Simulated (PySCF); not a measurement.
C3H12AlN, charge +1, quartet, at a GFN2-xTB geometry of the parent state (such geometries of metal compounds can be far from the true shape) (a state made from the parent by changing its charge; the spin is typed, not shown lowest).

Here is a job for PySCF.
```python
from pyscf import gto, scf, mp

mol = gto.Mole()
mol.atom = '''
    Al    0.813566    1.361639    0.786624
    H     2.217642    0.673080    0.374857
    H    -0.517168    1.226941    1.998833
    H     0.902724    0.521522    2.271996
    C     0.307018   -0.292106   -1.583129
    N    -0.222163   -0.292534   -0.230092
    C    -1.660441   -0.094873   -0.263998
    C     0.105930   -1.542597    0.429913
    H    -0.115123   -1.102721   -2.187605
    H     1.389559   -0.398474   -1.538947
    H     0.079775    0.664132   -2.055752
    H    -2.048645   -0.098386    0.753173
    H    -2.166000   -0.874479   -0.845660
    H    -1.875756    0.877798   -0.707868
    H    -0.276552   -2.409259   -0.121690
    H     1.189133   -1.616061    0.513502
    H    -0.315854   -1.540198    1.432973
'''
mol.basis = 'sto-3g'
mol.charge = 1
mol.spin = 3
mol.verbose = 4
mol.build()

mf = scf.UHF(mol)
mf.kernel()

pt = mp.MP2(mf)
pt.kernel()
print('E(MP2) = %.10f' % pt.e_tot)
```

Question: Estimate the nuclear repulsion energy that MP2/STO-3G in PySCF returns for this input.

Answer: 250.4890 Eh

Question: What is the computed number of basis functions (MP2/STO-3G)?

Answer: 41

Question: Estimate the SCF-reference Mulliken (on the basis functions themselves) charges in atom order that MP2/STO-3G returns for this input.

Answer: Al1 0.66, H2 -0.26, H3 -0.19, H4 -0.10, C5 -0.10, N6 -0.09, C7 -0.10, C8 -0.10, H9 0.15, H10 0.15, H11 0.13, H12 0.15, H13 0.15, H14 0.13, H15 0.14, H16 0.14, H17 0.14

Question: What is the computed MP2 correlation energy (MP2/STO-3G)?

Answer: -0.2427 Eh

Question: Predict the SCF-reference <S^2> from MP2/STO-3G.

Answer: 3.820

These values belong to the state on which the SCF converged, which isn't shown to be the lowest.
